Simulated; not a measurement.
## Appearance energy of a fragment ion: SiH3Te → [SiH3]+ + Te + e⁻

Species: SiH3Te `[SiH3][Te]`, doublet; [SiH3]+ `[SiH3+]`, singlet; Te atom, triplet. 

Shapes, held fixed at every level: PBE0-D4/def2-TZVP. Programs: an electronic-structure code. Electronic energies: no zero-point or thermal term.

Problem. Estimate ΔE of this reaction.

Solution. The highest level, CCSD(T)/def2-TZVPP, gives ΔE = +10.74 eV; the levels span +9.27 to +11.14. The column of differences is taken from that level and isn't an error. No measured value is set beside it here. Open shells run unrestricted unless RO is named. For atoms past krypton def2 sets carry core potentials with scalar relativity. Correlated rows may include outer-core shells of Te, which these sets cover unevenly. The onset seen in experiment also holds zero-point changes and kinetic shifts. Spin-orbit coupling lowers the free atoms by 25.2 kJ/mol; that is left out. Core time is wall time times threads, on shared x86 and Arm servers, and rough.

| level | kind | ΔE (eV) | less CCSD(T)/def2-TZVPP | core time (sum over the molecules) |
| --- | --- | --- | --- | --- |
| HF/def2-SVP | Hartree–Fock | +9.27 | -1.47 | – |
| PBE-D4/def2-TZVPP | GGA | +11.14 | +0.40 | 14 s |
| r2SCAN-D4/def2-TZVPP | meta-GGA | +11.10 | +0.36 | 51 s |
| BHLYP-D4/def2-TZVPP | global hybrid | +10.77 | +0.03 | 16 s |
| PBE0-D4/def2-TZVPP | global hybrid | +11.07 | +0.33 | 23 s |
| MP2/def2-SVP | perturbation theory | +10.30 | -0.44 | – |
| CCSD(T)/def2-TZVPP | coupled cluster or CI | +10.74 | 0.00 | 13 s |

Run times: 21 timed runs behind this (inputs of 4 to 7 atoms) took 0.15 s to 2.1 min of wall time each (median 3.9 s), on 2 to 4 threads of AMD EPYC 7R13 (where recorded), plus one NVIDIA H100 GPU for one of the runs. Some hosts and some GPUs were shared, so the times are rough. The program was a development build.
